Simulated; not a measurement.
Starting geometry of a relaxation: Cl2H4OSi2 (intended: SMILES Cl[SiH2]O[SiH2]Cl), force-field geometry of the drawing.

```xyz
9

Cl     3.2590    -0.4596     0.3479
Si     1.2825     0.2286     0.3148
O      0.3086    -0.8956    -0.5517
Si    -1.3008    -0.2846    -0.5033
Cl    -2.1746    -0.6979     1.3570
H      0.8054     0.3575     1.7012
H      1.2514     1.5429    -0.3470
H     -1.3407     1.1633    -0.7721
H     -2.0907    -0.9547    -1.5467
```
Charge 0, spin multiplicity 1.

### Question
Does this structure survive relaxation with PBE0/def2-TZVP, restricted as run, and what comes out?

### Answer
After 34 energy evaluations the energy has fallen by 13.4 kcal/mol and the intended bonds are there. The end point (C2): very flat minimum (lowest mode 18 cm⁻¹; its symmetry is not resolved).

Final geometry:
```xyz
9

Cl     2.4050    -1.2537    -0.0853
Si     1.4332     0.4749     0.4324
O     -0.0417     0.5164    -0.2535
Si    -1.4522    -0.2393    -0.5479
Cl    -2.2226    -1.0013     1.1917
H      1.3139     0.4981     1.9042
H      2.2120     1.6123    -0.0936
H     -2.4037     0.7600    -1.0704
H     -1.2438    -1.3677    -1.4775
```

Bonds are judged by distance (1.2 times the sum of covalent radii, 1.32 for bridging hydrogen, 1.5 where pieces are held stiffly; atoms across a flat four-ring of two O, N, S or halogen bridges, and doubly bridged s-block atoms, are not joined).
